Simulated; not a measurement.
Species: I III. Configuration: [Kr] 4d10 5s2 5p2.75 5d0.25 (fractional occupations, a model configuration). Method: Dirac Kohn-Sham, PBEsol, spin-unpolarised, spherical densities, finite nucleus; open shells fill j = l - 1/2 first; Fermi nuclear charge, rms radius 4.75 fm; computed with a radial shooting solver on a logarithmic mesh with Libxc functionals.

Normalised radial functions P(r) = r R(r) (large component), r in bohr:

```
   r/bohr * 5p3/2 (the largest magnitude, 0.767, reaches the edge; | marks zero)
0.0009503                             *
 0.001106                             *
 0.001278                             *
 0.001487                             *
 0.001718                             *
    0.002                             *
 0.002309                             *
 0.002689                             *
 0.003105                             *
 0.003615                             *
 0.004208                             *
  0.00486                             *
 0.005658                             *
 0.006534                             *
 0.007607                             *
 0.008785                             |*
  0.01023                             |*
  0.01181                             |*
  0.01375                             |*
  0.01601                             | *
  0.01849                             | *
  0.02152                             | *
  0.02485                             |  *
  0.02893                             |   *
  0.03342                             |   *
   0.0389                             |    *
  0.04493                             |    *
   0.0523                             |     *
  0.06089                             |     *
  0.07032                             |     *
  0.08186                             |    *
  0.09454                             |   *
   0.1101                             | *
   0.1271                            *|
    0.148                         *   |
   0.1709                       *     |
   0.1989                     *       |
   0.2316                    *        |
   0.2675                     *       |
   0.3114                        *    |
   0.3596                            *|
   0.4186                             |    *
   0.4835                             |        *
   0.5629                             |            *
     0.65                             |            *
   0.7567                             |          *
    0.881                             |    *
    1.017                          *  |
    1.184                  *          |
    1.368          *                  |
    1.592     *                       |
    1.839  *                          |
    2.141  *                          |
    2.473     *                       |
    2.879          *                  |
    3.351                *            |
     3.87                    *        |
    4.505                        *    |
    5.203                           * |
    6.057                            *|
    6.996                             *
    8.144                             *
    9.405                             *
    10.95                             *
```

5p3/2: eigenvalue -24.413 eV, 3 radial nodes at r = 0.121, 0.366, 0.967 bohr, <r> = 2.22 bohr, 90 % of the charge inside 3.24 bohr.

Cost: the calculation behind this took 0.18 s of wall time on one thread (processor not recorded).
